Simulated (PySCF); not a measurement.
Excited states between 380 and 750 nm. Vertical TDDFT excitations of isolated species (PySCF; the level stands beside each; core orbitals frozen in the response), one conformer each, no solvent. Atoms past krypton carry core potentials; spin–orbit coupling is left out.

1. `C#CPCP`
2. `C=CC[SiH2]O/C=C/F`
3. `[Se]=C(C)C`
4. `[O+]#[C-]->[W](<-[C-]#[O+])(<-[C-]#[O+])(<-[C-]#[S+])(<-[C-]#[S+])<-[C-]#[S+]`
5. `C[O][GeH2][CH2]Cl`
6. `O=Cc1ccc(o1)C=O`

For which of them does the calculation put a singlet between 380 and 750 nm?

3 and 4.

1. (wB97X-D/def2-SVPD on a GFN2-xTB geometry) 233 nm (f 0.027); 204 nm (f 0.053); 202 nm (f 0.020); 187 nm (f 0.027); 183 nm (f 0.054).
2. (wB97X-D/def2-SVPD on a GFN2-xTB geometry) 199 nm (f 0.003); 185 nm (f 0.451); 181 nm (f 0.248); 179 nm (f 0.041); 171 nm (f 0.046).
3. (B3LYP/def2-SVPD on a PBE0-D3(BJ)/def2-SVP geometry) 581 nm (f 0.000); 244 nm (f 0.250); 243 nm (f 0.060); 220 nm (f 0.011); 215 nm (f 0.000). S1 lies in the visible range (380 to 750 nm), at 581 nm, dark in the vertical dipole picture (f under 0.0005); light of that wavelength is yellow-green to yellow, and its complementary colour is violet to blue; a Tamm–Dancoff triplet lies at 719 nm, without intensity as long as spin–orbit coupling is left out.
4. (CAM-B3LYP/def2-SVPD on a PBE0-D3(BJ)/def2-SVP geometry) 521 nm (f 0.000); 494 nm (f 0.000); 484 nm (f 0.000); 432 nm (f 0.001); 411 nm (f 0.000). 8 computed singlets (S1 to S8) lie in the visible range (380 to 750 nm), the largest f among them at 388 nm, f = 0.0072; light of that wavelength is violet, and its complementary colour is yellow-green; a Tamm–Dancoff triplet lies at 561 nm, without intensity as long as spin–orbit coupling is left out.
5. (CAM-B3LYP/def2-SVPD on a PBE0-D3(BJ)/def2-SVP geometry) 188 nm (f 0.015); 180 nm (f 0.008); 172 nm (f 0.003); 170 nm (f 0.027); 164 nm (f 0.020).
6. (PBE0/def2-SVPD on a PBE0-D3(BJ)/def2-SVP geometry) 358 nm (f 0.000); 341 nm (f 0.000); 271 nm (f 0.552); 237 nm (f 0.000); 228 nm (f 0.000). No computed singlet lies in the visible range (380 to 750 nm); the lowest, at 358 nm, stands 0.20 eV above its violet end (3.26 eV); a Tamm–Dancoff triplet lies at 453 nm, without intensity as long as spin–orbit coupling is left out.

Wall-clock times: TDDFT B3LYP/def2-SVPD (10 atoms), 28 s; TDDFT wB97X-D/def2-SVPD (2 runs, 11 to 17 atoms), 13 to 73 s each; TDDFT CAM-B3LYP/def2-SVPD (2 runs, 12 to 13 atoms), 21 s to 13 min each; TDDFT PBE0/def2-SVPD (13 atoms), 8.4 min. They ran on one thread of various AMD EPYC and Arm Neoverse processors (where recorded). The times give a sense of scale, and aren't a controlled comparison. Some hosts were shared with other jobs, which can slow a run.
